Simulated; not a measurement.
A short molecular-dynamics run on Cr(NMe3)2Cl3 (C6H18Cl3CrN2).

```yaml
crystal:
  periodic: [false, false, false]
  atoms:
    - {symbol: Cr, position_ang: [0.007920, -0.009346, 0.000292]}
    - {symbol: N, position_ang: [0.020402, 0.037858, 2.175773]}
    - {symbol: C, position_ang: [0.747532, 1.253794, 2.597135]}
    - {symbol: C, position_ang: [-1.362018, 0.076848, 2.702662]}
    - {symbol: C, position_ang: [0.697101, -1.152063, 2.738603]}
    - {symbol: H, position_ang: [0.773481, 1.314215, 3.701389]}
    - {symbol: H, position_ang: [0.238796, 2.139258, 2.192831]}
    - {symbol: H, position_ang: [1.774527, 1.210524, 2.208873]}
    - {symbol: H, position_ang: [-1.865706, 0.984949, 2.349810]}
    - {symbol: H, position_ang: [-1.908703, -0.803939, 2.338823]}
    - {symbol: H, position_ang: [-1.336361, 0.067070, 3.808563]}
    - {symbol: H, position_ang: [0.161463, -2.055993, 2.420916]}
    - {symbol: H, position_ang: [1.728963, -1.198206, 2.369734]}
    - {symbol: H, position_ang: [0.694647, -1.085263, 3.842613]}
    - {symbol: N, position_ang: [-0.016698, -0.028942, -2.175962]}
    - {symbol: C, position_ang: [0.683000, 1.184866, -2.647426]}
    - {symbol: C, position_ang: [0.670254, -1.224704, -2.713663]}
    - {symbol: C, position_ang: [-1.407956, -0.028730, -2.679560]}
    - {symbol: H, position_ang: [0.717232, 1.194904, -3.753286]}
    - {symbol: H, position_ang: [1.708353, 1.185742, -2.250711]}
    - {symbol: H, position_ang: [0.149048, 2.074581, -2.287331]}
    - {symbol: H, position_ang: [1.719023, -1.222693, -2.393185]}
    - {symbol: H, position_ang: [0.178814, -2.127850, -2.328227]}
    - {symbol: H, position_ang: [0.614637, -1.211510, -3.818306]}
    - {symbol: H, position_ang: [-1.922876, -0.924353, -2.306911]}
    - {symbol: H, position_ang: [-1.930996, 0.864693, -2.317923]}
    - {symbol: H, position_ang: [-1.400884, -0.038018, -3.785620]}
    - {symbol: Cl, position_ang: [2.256118, -0.354267, -0.013203]}
    - {symbol: Cl, position_ang: [-1.317420, 1.855460, -0.016905]}
    - {symbol: Cl, position_ang: [-1.071681, -1.978873, 0.040195]}
basis:
  gaussian: {orbitals: def2-SVP}
magnetization: {spin_polarized: true, initial_magnetization: 3}
hamiltonian: {xc: {name: PBE}}
md: {timestep: 1 fs, n_steps: 15, ensemble: nvt_nose_hoover, temperature: 700, initial_velocities: maxwell_boltzmann, seed: 516}
scf: {omitted_lower_state_checks: [starts]}
```

```sh
$ dft run in.yaml --threads 2 --pin off --events-out ev --progress --plain --max-ram 20480MiB --backend cuda --devices 0, --max-vram 18GiB
```

```csv
step,time (fs),potential energy (eV),kinetic (eV),T (K),conserved (eV)
0,0.0,-75434.0170,2.5335,700,-75431.4835
1,1.0,-75433.7375,2.2749,629,-75431.4626
2,2.0,-75433.2147,1.7848,493,-75431.4300
3,3.0,-75432.9199,1.4928,412,-75431.4273
4,4.0,-75432.9114,1.4666,405,-75431.4452
5,5.0,-75432.9330,1.4790,409,-75431.4548
6,6.0,-75432.8203,1.3679,378,-75431.4537
7,7.0,-75432.5887,1.1462,317,-75431.4443
8,8.0,-75432.4065,0.9816,271,-75431.4272
9,9.0,-75432.5343,1.1123,307,-75431.4250
10,10.0,-75432.9852,1.5343,424,-75431.4550
11,11.0,-75433.3273,1.8555,513,-75431.4772
12,12.0,-75433.2396,1.7882,494,-75431.4585
13,13.0,-75432.9700,1.5471,427,-75431.4315
14,14.0,-75432.8947,1.4700,406,-75431.4351
15,15.0,-75432.9816,1.5414,426,-75431.4521
```

Velocities are drawn at the set temperature; a run this short doesn't reach equilibrium.

Frames (Å, forces in eV/Å):

```xyz
30
time=0.0 fs
Cr    0.008   -0.009    0.000   -0.019    0.045   -0.001
N     0.020    0.038    2.176   -0.002   -0.011    0.053
C     0.748    1.254    2.597   -0.035   -0.064   -0.006
C    -1.362    0.077    2.703    0.074   -0.007   -0.002
C     0.697   -1.152    2.739   -0.039    0.067   -0.016
H     0.773    1.314    3.701    0.020    0.038    0.235
H     0.239    2.139    2.193   -0.102    0.202   -0.100
H     1.775    1.211    2.209    0.225    0.009   -0.094
H    -1.866    0.985    2.350   -0.127    0.192   -0.095
H    -1.909   -0.804    2.339   -0.126   -0.178   -0.078
H    -1.336    0.067    3.809   -0.019    0.005    0.231
H     0.161   -2.056    2.421   -0.105   -0.207   -0.082
H     1.729   -1.198    2.370    0.234   -0.022   -0.094
H     0.695   -1.085    3.843    0.015   -0.018    0.237
N    -0.017   -0.029   -2.176    0.008   -0.011   -0.051
C     0.683    1.185   -2.647   -0.024   -0.062    0.010
C     0.670   -1.225   -2.714   -0.042    0.063    0.015
C    -1.408   -0.029   -2.680    0.076   -0.009    0.000
H     0.717    1.195   -3.753    0.015    0.032   -0.229
H     1.708    1.186   -2.251    0.212    0.012    0.086
H     0.149    2.075   -2.287   -0.099    0.199    0.092
H     1.719   -1.223   -2.393    0.236   -0.016    0.091
H     0.179   -2.128   -2.328   -0.097   -0.199    0.088
H     0.615   -1.212   -3.818    0.009   -0.027   -0.233
H    -1.923   -0.924   -2.307   -0.128   -0.184    0.088
H    -1.931    0.865   -2.318   -0.132    0.201    0.096
H    -1.401   -0.038   -3.786   -0.022    0.000   -0.235
Cl    2.256   -0.354   -0.013    0.071   -0.041   -0.001
Cl   -1.317    1.855   -0.017   -0.060    0.041   -0.003
Cl   -1.072   -1.979    0.040   -0.017   -0.048    0.000
30
time=2.0 fs
Cr    0.009   -0.004    0.001   -0.127   -0.053    0.031
N     0.015    0.018    2.177    0.553    0.930    0.449
C     0.757    1.272    2.589   -0.102   -1.899    0.557
C    -1.353    0.056    2.713   -0.865    2.557    0.031
C     0.685   -1.164    2.750    1.351   -0.652   -2.513
H     0.784    1.233    3.705    0.273    0.486   -0.181
H     0.234    2.112    2.200   -0.923    1.273   -0.278
H     1.747    1.277    2.122    0.489   -0.223    0.096
H    -1.883    1.021    2.320    0.692   -1.489    0.535
H    -1.862   -0.802    2.344   -0.888   -1.132   -0.595
H    -1.454    0.042    3.836    0.578    0.082   -0.346
H     0.095   -2.052    2.362    0.808    0.381    0.452
H     1.797   -1.169    2.398   -1.668   -0.274    0.257
H     0.707   -1.113    3.813   -0.244    0.033    1.727
N    -0.023   -0.033   -2.170    0.293    0.249   -0.225
C     0.687    1.191   -2.633   -2.722    0.528    0.503
C     0.662   -1.230   -2.714    0.060    1.501   -1.566
C    -1.405   -0.029   -2.688    1.780   -1.330   -3.067
H     0.717    1.163   -3.702   -0.044    0.115   -1.551
H     1.682    1.212   -2.298    1.886    0.089    1.055
H     0.073    2.090   -2.299    0.799   -0.684   -0.183
H     1.695   -1.194   -2.385    0.647   -0.303    0.278
H     0.148   -2.113   -2.384   -0.386   -0.971    0.300
H     0.640   -1.120   -3.857    0.007   -0.409    0.917
H    -1.849   -0.906   -2.297   -1.145   -1.226    0.748
H    -1.882    0.850   -2.390   -1.283    1.877    0.574
H    -1.425   -0.183   -3.885    0.180    0.599    2.073
Cl    2.257   -0.358   -0.015    0.038   -0.017   -0.009
Cl   -1.318    1.867   -0.024   -0.034   -0.009   -0.005
Cl   -1.067   -1.979    0.050   -0.004   -0.032   -0.063
30
time=4.0 fs
Cr    0.010    0.001    0.001   -0.219   -0.124    0.062
N     0.011    0.002    2.179    0.916    1.573    0.732
C     0.767    1.285    2.583   -0.448   -1.724    0.028
C    -1.346    0.044    2.724   -1.918    1.865   -0.275
C     0.676   -1.178    2.754    1.526   -0.493   -1.781
H     0.804    1.170    3.701    0.441    0.832   -0.445
H     0.198    2.128    2.198   -0.554    0.551    0.247
H     1.736    1.335    2.040    0.085   -0.385    0.514
H    -1.876    1.004    2.309    0.669   -1.556    0.571
H    -1.846   -0.839    2.328   -0.556   -0.374   -0.299
H    -1.550    0.021    3.851    1.072    0.111   -0.702
H     0.059   -2.034    2.319    1.129    0.269    0.700
H     1.805   -1.150    2.435   -1.828   -0.483    0.099
H     0.710   -1.140    3.843   -0.441   -0.036    0.791
N    -0.028   -0.036   -2.165    0.539    0.444   -0.313
C     0.684    1.198   -2.616   -1.766    0.313   -0.180
C     0.654   -1.231   -2.718    0.357    1.424   -1.464
C    -1.397   -0.033   -2.706    0.557   -1.496   -2.357
H     0.715    1.136   -3.705   -0.063    0.225   -0.853
H     1.719    1.242   -2.309    0.605    0.075    0.820
H     0.026    2.082   -2.316    1.030   -0.651   -0.107
H     1.693   -1.177   -2.368    0.204   -0.549    0.177
H     0.105   -2.132   -2.429    0.059   -0.373    0.066
H     0.666   -1.044   -3.863   -0.042   -0.713    1.114
H    -1.816   -0.929   -2.261   -1.027   -0.235    0.451
H    -1.878    0.897   -2.443   -0.709    0.517    0.103
H    -1.442   -0.305   -3.910    0.368    1.083    2.396
Cl    2.259   -0.363   -0.017    0.010   -0.010    0.005
Cl   -1.319    1.878   -0.031   -0.007   -0.058    0.016
Cl   -1.063   -1.980    0.060    0.011   -0.024   -0.116
30
time=6.0 fs
Cr    0.011    0.007    0.001   -0.295   -0.166    0.088
N     0.010   -0.011    2.184    1.006    1.886    0.893
C     0.775    1.293    2.577   -1.137   -0.757   -0.937
C    -1.345    0.036    2.734   -2.007   -0.712   -0.777
C     0.672   -1.194    2.753    0.558    0.315    0.564
H     0.841    1.138    3.682    0.508    0.947   -0.239
H     0.142    2.164    2.205    0.363   -0.696    0.800
H     1.729    1.379    1.977   -0.323   -0.471    0.822
H    -1.845    0.931    2.318   -0.172   -0.087   -0.044
H    -1.851   -0.889    2.302    0.096    0.840    0.307
H    -1.606    0.004    3.841    1.270    0.090   -0.413
H     0.063   -2.008    2.302    0.747   -0.493    0.490
H     1.747   -1.149    2.475   -0.264   -0.538   -0.398
H     0.696   -1.167    3.901   -0.523   -0.093   -0.928
N    -0.032   -0.038   -2.160    0.636    0.539   -0.284
C     0.675    1.207   -2.601    0.758   -0.705   -1.543
C     0.647   -1.228   -2.727    0.613    0.510   -0.185
C    -1.388   -0.041   -2.731   -1.330   -0.934    0.157
H     0.712    1.117   -3.739   -0.012    0.398    0.631
H     1.779    1.274   -2.289   -1.423   -0.071    0.233
H     0.017    2.051   -2.337    0.433    0.277    0.241
H     1.698   -1.180   -2.344   -0.447   -0.664   -0.043
H     0.065   -2.164   -2.471    0.679    0.637   -0.172
H     0.690   -0.995   -3.829   -0.043   -0.727    0.245
H    -1.822   -0.961   -2.208   -0.480    1.206   -0.253
H    -1.900    0.964   -2.492    0.287   -1.474   -0.360
H    -1.445   -0.387   -3.847    0.458    1.093    1.191
Cl    2.260   -0.367   -0.019   -0.009   -0.018    0.035
Cl   -1.320    1.889   -0.038    0.022   -0.116    0.045
Cl   -1.059   -1.981    0.069    0.031   -0.018   -0.164
30
time=8.0 fs
Cr    0.011    0.012    0.002   -0.350   -0.201    0.114
N     0.011   -0.019    2.191    0.887    1.892    0.892
C     0.779    1.298    2.568   -1.659   -0.486   -1.174
C    -1.351    0.027    2.741   -0.765   -2.896   -1.021
C     0.670   -1.208    2.753   -1.228    1.133    2.139
H     0.898    1.142    3.655    0.487    0.835    0.177
H     0.098    2.176    2.242    0.765   -1.073    0.799
H     1.710    1.405    1.945   -0.254   -0.447    0.682
H    -1.821    0.857    2.324   -1.321    1.964   -0.966
H    -1.854   -0.910    2.286    0.285    1.102    0.535
H    -1.614   -0.011    3.816    1.105    0.060    0.431
H     0.096   -2.002    2.303    0.036   -1.306    0.024
H     1.683   -1.169    2.499    2.210   -0.408   -0.941
H     0.663   -1.199    3.927   -0.408   -0.070   -1.505
N    -0.034   -0.038   -2.156    0.572    0.545   -0.247
C     0.668    1.213   -2.590    1.909   -1.614   -2.227
C     0.642   -1.223   -2.736    0.720   -0.120    1.272
C    -1.382   -0.053   -2.755   -1.902    0.224    3.872
H     0.707    1.113   -3.751    0.067    0.477    1.184
H     1.787    1.303   -2.259   -1.904   -0.206   -0.006
H     0.023    2.031   -2.349   -0.327    1.184    0.539
H     1.687   -1.209   -2.321   -0.588   -0.598   -0.136
H     0.049   -2.174   -2.519    0.759    0.908   -0.143
H     0.713   -0.972   -3.787    0.050   -0.442   -1.154
H    -1.846   -0.949   -2.164   -0.186    1.579   -0.599
H    -1.912    0.978   -2.553    0.605   -1.921   -0.404
H    -1.431   -0.429   -3.744    0.367    0.089   -2.059
Cl    2.261   -0.371   -0.022   -0.029   -0.025    0.059
Cl   -1.321    1.900   -0.045    0.049   -0.181    0.070
Cl   -1.055   -1.981    0.079    0.047    0.002   -0.208
30
time=10.0 fs
Cr    0.012    0.017    0.003   -0.369   -0.245    0.151
N     0.015   -0.021    2.200    0.654    1.644    0.700
C     0.779    1.301    2.556   -1.683   -1.148   -0.226
C    -1.359    0.009    2.745   -0.416   -1.126   -1.840
C     0.665   -1.219    2.760   -0.464    0.940    1.162
H     0.972    1.177    3.633    0.343    0.590    0.246
H     0.081    2.149    2.308    0.387   -0.441    0.344
H     1.683    1.414    1.937    0.236   -0.307    0.093
H    -1.844    0.850    2.298   -0.783    1.117   -0.380
H    -1.846   -0.890    2.290   -0.051    0.247    0.258
H    -1.580   -0.022    3.808    0.777    0.085    1.028
H     0.131   -2.042    2.306   -0.125   -1.002   -0.064
H     1.693   -1.204    2.490    1.458   -0.268   -0.555
H     0.615   -1.233    3.898   -0.195    0.010   -0.744
N    -0.035   -0.037   -2.153    0.426    0.483   -0.301
C     0.666    1.214   -2.586    0.425   -0.926   -1.660
C     0.639   -1.218   -2.742    0.797    0.225    1.136
C    -1.382   -0.064   -2.767   -1.251    0.379    4.605
H     0.706    1.128   -3.721    0.163    0.389    0.567
H     1.727    1.325   -2.228   -0.730   -0.243    0.192
H     0.020    2.052   -2.341   -0.066    0.600    0.378
H     1.656   -1.260   -2.303   -0.113   -0.402   -0.014
H     0.061   -2.151   -2.573    0.166    0.234    0.088
H     0.737   -0.967   -3.787    0.119   -0.287   -1.263
H    -1.879   -0.879   -2.142   -0.249    0.897   -0.437
H    -1.903    0.923   -2.630    0.181   -0.674   -0.178
H    -1.403   -0.468   -3.715    0.300   -0.554   -3.184
Cl    2.263   -0.375   -0.024   -0.055   -0.019    0.062
Cl   -1.321    1.911   -0.052    0.066   -0.240    0.086
Cl   -1.050   -1.982    0.088    0.053    0.041   -0.247
30
time=12.0 fs
Cr    0.012    0.021    0.003   -0.353   -0.288    0.205
N     0.020   -0.019    2.211    0.332    1.171    0.368
C     0.773    1.300    2.542   -0.719   -2.252    1.210
C    -1.368   -0.013    2.743   -0.360    2.223   -1.456
C     0.658   -1.228    2.770    1.510   -0.231   -1.765
H     1.060    1.235    3.619    0.029    0.237   -0.136
H     0.078    2.107    2.387   -0.559    0.801   -0.231
H     1.664    1.411    1.933    0.506   -0.128   -0.462
H    -1.895    0.883    2.258    0.393   -0.743    0.773
H    -1.842   -0.864    2.303   -0.688   -1.196   -0.335
H    -1.516   -0.030    3.835    0.496    0.136    0.335
H     0.163   -2.118    2.308    0.179    0.290    0.226
H     1.756   -1.249    2.461   -0.953   -0.021    0.348
H     0.558   -1.266    3.844   -0.044    0.069    1.117
N    -0.034   -0.035   -2.151    0.191    0.376   -0.489
C     0.666    1.213   -2.588   -2.338    0.321   -0.307
C     0.639   -1.212   -2.745    1.065    1.098   -0.419
C    -1.386   -0.074   -2.766    0.632   -1.800    0.235
H     0.710    1.156   -3.671    0.277    0.195   -0.953
H     1.642    1.337   -2.189    1.432   -0.125    0.796
H     0.015    2.095   -2.320    0.519   -0.554    0.007
H     1.621   -1.326   -2.285    0.496   -0.152    0.174
H     0.078   -2.120   -2.623   -0.699   -0.770    0.294
H     0.766   -0.974   -3.830    0.045   -0.360    0.102
H    -1.922   -0.776   -2.136   -0.715   -0.562    0.265
H    -1.889    0.845   -2.713   -0.820    1.916    0.002
H    -1.364   -0.523   -3.795    0.102    0.554    0.219
Cl    2.264   -0.379   -0.025   -0.085   -0.007    0.058
Cl   -1.322    1.921   -0.058    0.074   -0.292    0.102
Cl   -1.046   -1.982    0.097    0.056    0.091   -0.281
30
time=15.0 fs
Cr    0.011    0.028    0.005   -0.319   -0.291    0.284
N     0.030   -0.010    2.230   -0.235    0.084   -0.222
C     0.760    1.286    2.530    0.364   -1.081    1.570
C    -1.385   -0.031    2.733   -0.134    2.089   -0.135
C     0.657   -1.242    2.774    1.781   -1.004   -1.741
H     1.189    1.333    3.586   -0.482   -0.427   -0.457
H     0.035    2.100    2.488   -0.132    0.422   -0.539
H     1.663    1.399    1.896   -0.388    0.023   -0.337
H    -1.941    0.878    2.256    0.754   -1.080    1.010
H    -1.881   -0.905    2.301   -0.075   -0.507    0.127
H    -1.390   -0.034    3.884   -0.178    0.086   -1.146
H     0.223   -2.202    2.326    0.007    1.219    0.169
H     1.778   -1.314    2.446   -1.518    0.398    0.830
H     0.473   -1.312    3.845    0.332    0.160    0.822
N    -0.033   -0.030   -2.151   -0.245    0.102   -0.873
C     0.653    1.213   -2.591   -0.972    1.043    0.916
C     0.645   -1.198   -2.751    1.063   -0.430   -0.893
C    -1.388   -0.100   -2.764   -0.172   -0.264   -1.891
H     0.738    1.212   -3.670    0.349    0.014   -0.932
H     1.610    1.346   -2.077    0.538   -0.335   -0.046
H     0.042    2.117   -2.289    0.213   -0.752   -0.171
H     1.600   -1.433   -2.248    0.154    0.342   -0.062
H     0.055   -2.123   -2.678   -0.428    0.028    0.246
H     0.812   -1.008   -3.878   -0.046   -0.135    1.149
H    -2.038   -0.669   -2.104   -0.255   -0.952    0.102
H    -1.918    0.858   -2.840    0.337    0.612    0.018
H    -1.302   -0.563   -3.882   -0.363    0.881    2.304
Cl    2.266   -0.386   -0.028   -0.115   -0.015    0.088
Cl   -1.323    1.937   -0.068    0.094   -0.377    0.132
Cl   -1.039   -1.983    0.110    0.069    0.147   -0.323
```

It took 79 s on 2 threads of AMD EPYC 7R13 on a shared host and a share (18 GiB) of an NVIDIA H100 80GB HBM3, peak host memory 1 GiB.
